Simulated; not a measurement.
A set of 12 reactions (ligand exchange), with CCSD(T)/CBS values in kJ/mol:

```csv
reaction,ΔE
`C[O][Sn]([OH])([F])[Cl]` + HCl → `C[O][Sn]([OH])([Cl])[Cl]` + H–F,-38.8
`OC(O)C[SiH3]` + `OBOCF` → `FCOBO[SiH3]` + `CC(O)O`,-93.7
`ClB(Cl)[SeH]` + PH₃ → `P[SeH]` + `ClBCl`,46.9
`BC(B)O[SiH3]` + `N=C=N` → `BN=C=N` + `BCO[SiH3]`,-98.0
`O[SiH2]S[SiH2]Cl` + `CN[SiH2]O` → `CN([SiH2]O)[SiH2]O` + `S[SiH2]Cl`,6.7
`FC(F)(F)C1=CC(C(F)(F)F)=[O+][B-](Cl)(Cl)O1` + H–F → `F[B-]1(Cl)OC(C(F)(F)F)=CC(C(F)(F)F)=[O+]1` + HCl,-60.6
`F[SiH2][SiH3]` + `NB[SeH]` → `[SiH3]NB[SeH]` + `F[SiH3]`,-50.6
`FB(F)C[SiH3]` + `[OH][Al]([OH])[Br]` → `[OH][Al]([Br])[O][SiH3]` + `CB(F)F`,-103.2
`C[SiH](F)N[SiH](Cl)Cl` + `N[SiH3]` → `C[SiH](F)N[SiH3]` + `N[SiH](Cl)Cl`,-2.3
`[OH][SbH][SiH3]` + NH₃ → `[NH2][SbH][OH]` + SiH₄,23.9
`[SiH3]C1B[SiH2][SiH2]1` + `CB(C)O` → `CB(C)O[SiH3]` + `B1C[SiH2][SiH2]1`,-63.6
`B[CH2][GeH2][CH3]` + H₂Te → `[CH3][GeH2][TeH]` + `BC`,-62.0
```

Gas-phase electronic energies from the program, PBE0-D4/def2-TZVP geometries. CCSD(T)/CBS adds triple-zeta CCSD(T) − MP2 to the extrapolated MP2 energy (def2 sets, frozen cores). This one scheme is used for every species. DFT in def2-TZVPP. B3LYP here is the variant with VWN-RPA as its local correlation; programs differ in this. def2 core potentials past Kr. For Br, Ge, Sb, Se, Sn, Te outer-core shells are correlated without core-valence functions, which leaves a few kJ/mol of doubt a bond. Scalar relativity is left out up to krypton. Each species was taken in one conformer, which may not be the lowest.

Q: Give the mean, mean absolute and largest difference (level minus CCSD(T)/CBS, kJ/mol) for: B3LYP-D4, ωB97X-V, B2PLYP, PBE, PBE0, B3LYP, HF/def2-TZVPP, MP2/def2-TZVPP, SCS-MP2/def2-TZVPP, CCSD(T)/def2-TZVPP, HF/def2-QZVPP, SCS-MP2/def2-QZVPP, HF/CBS(def2), CCSD/CBS(def2). (An estimate is asked.)

A: the program gave:
```json
{"level": "B3LYP-D4", "mean": "-2.2", "mean absolute": "3.7", "largest": "-9.8"}
{"level": "ωB97X-V", "mean": "0.2", "mean absolute": "2.9", "largest": "8.1"}
{"level": "B2PLYP", "mean": "-3.7", "mean absolute": "4.9", "largest": "-10.7"}
{"level": "PBE", "mean": "5.9", "mean absolute": "8.4", "largest": "25.2"}
{"level": "PBE0", "mean": "3.2", "mean absolute": "6.6", "largest": "18.8"}
{"level": "B3LYP", "mean": "-4.5", "mean absolute": "7.9", "largest": "-16.3"}
{"level": "HF/def2-TZVPP", "mean": "-14.6", "mean absolute": "15.5", "largest": "-27.7"}
{"level": "MP2/def2-TZVPP", "mean": "-0.7", "mean absolute": "3.1", "largest": "-10.1"}
{"level": "SCS-MP2/def2-TZVPP", "mean": "-3.6", "mean absolute": "4.6", "largest": "-11.7"}
{"level": "CCSD(T)/def2-TZVPP", "mean": "-0.1", "mean absolute": "2.6", "largest": "7.6"}
{"level": "HF/def2-QZVPP", "mean": "-15.3", "mean absolute": "16.7", "largest": "-28.1"}
{"level": "SCS-MP2/def2-QZVPP", "mean": "-3.8", "mean absolute": "4.1", "largest": "-11.2"}
{"level": "HF/CBS(def2)", "mean": "-15.5", "mean absolute": "16.8", "largest": "-28.2"}
{"level": "CCSD/CBS(def2)", "mean": "-2.0", "mean absolute": "2.1", "largest": "-4.0"}
```

The largest T1 diagnostic in the set is 0.017, for `N=C=N` (customary mark 0.02).

CCSD(T)/CBS is a level of theory with its own doubt, and the functionals carry their triple-zeta basis error, so these figures describe this set and don't rank the functionals.

Wall-clock times of runs on species here (2 to 17 atoms): PBE0-D4/def2-TZVPP single point (46 runs), 0.15 to 8 s each on 2 to 11 threads, plus one NVIDIA H100 GPU for 6 of the runs; B3LYP-D4/def2-TZVPP single point (46 runs), 0.25 to 17 s each on 2 to 11 threads, plus one NVIDIA H100 GPU for 6 of the runs; CCSD(T)/def2-QZVPP single point (11 runs), 0.75 to 49 s each on 2 to 4 threads, plus one NVIDIA H100 GPU for 2 of the runs; MP2/def2-QZVPP single point (35 runs), 4.8 to 50 s each on 2 to 11 threads, plus one NVIDIA H100 GPU for 7 of the runs; CCSD(T)/def2-TZVPP single point (46 runs), 0.25 s to 18 min each on 2 to 11 threads, plus one NVIDIA H100 GPU for 8 of the runs; PBE0-D4/def2-TZVP vibrational analysis (33 runs), 1.2 s to 5.7 min each on 2 to 4 threads. They ran on various AMD EPYC, Arm Neoverse and Intel Xeon processors (where recorded). Some hosts and some GPUs were shared, so the times are rough. The program was a development build.
